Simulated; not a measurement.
Trial structure: In2Cl4, start arrangement: two intended bridges, planar ring.

```xyz
6

In     0.0000     0.0000    -1.8300
In     0.0000     0.0000     1.8300
Cl     0.0000     0.0000    -4.2700
Cl     0.0000     0.0000     4.2700
Cl     1.8961     0.0000     0.0000
Cl    -1.8961     0.0000     0.0000
```
Charge 0, spin multiplicity 1.

Calculation: B3LYP (VWN5)-D3(BJ)/def2-TZVP with def2 ECPs, restricted.

After 6 energy evaluations the energy has fallen by 5.80 kcal/mol and the network of the start is kept, and the end is planar, 6 bonds (2 Cl with 1 neighbour, 2 Cl with 2 neighbours, 2 In with 3 neighbours). The end point (D2h): saddle of order 2 or more (204i, 56i, 34i, 30i, 11i cm⁻¹; values under 40i may be noise). The lowest imaginary mode moves mainly Cl6, Cl5. The symmetry of the start probably held the run here.
Displaced along the imaginary mode, the structure relaxes by a further 34.8 kcal/mol and now it ends as separated Cl3In + ClIn (closest contact In1···Cl5 4.0 Å), SMILES [Cl][In].[Cl][In]([Cl])[Cl]. No longer counted as bonds: In1–Cl5 (2.67 → 4.03 Å), In1–Cl6 (2.67 → 4.03 Å). The end point (C2v): not converged to a minimum (a soft mode at 17i cm⁻¹ is left).

Final geometry:
```xyz
6

In     0.0000     0.0000    -2.6646
In     0.0000     0.0000     1.9924
Cl     0.0000     0.0000    -5.1151
Cl     0.0000     0.0000     4.3039
Cl     2.0064     0.0000     0.8316
Cl    -2.0064     0.0000     0.8316
```

Another start of this set ends 2.42 kcal/mol lower at this level ([Cl][In]([Cl])[In]([Cl])[Cl]; D2d). Spin–orbit coupling is left out, which matters for heavy atoms. At the end point: Distances between the pieces and their soft modes are only loosely converged. Bonds are judged by distance (1.2 times the sum of covalent radii, 1.32 for bridging hydrogen, 1.5 where pieces are held stiffly; atoms across a flat four-ring of two O, N, S or halogen bridges, and doubly bridged s-block atoms, are not joined).
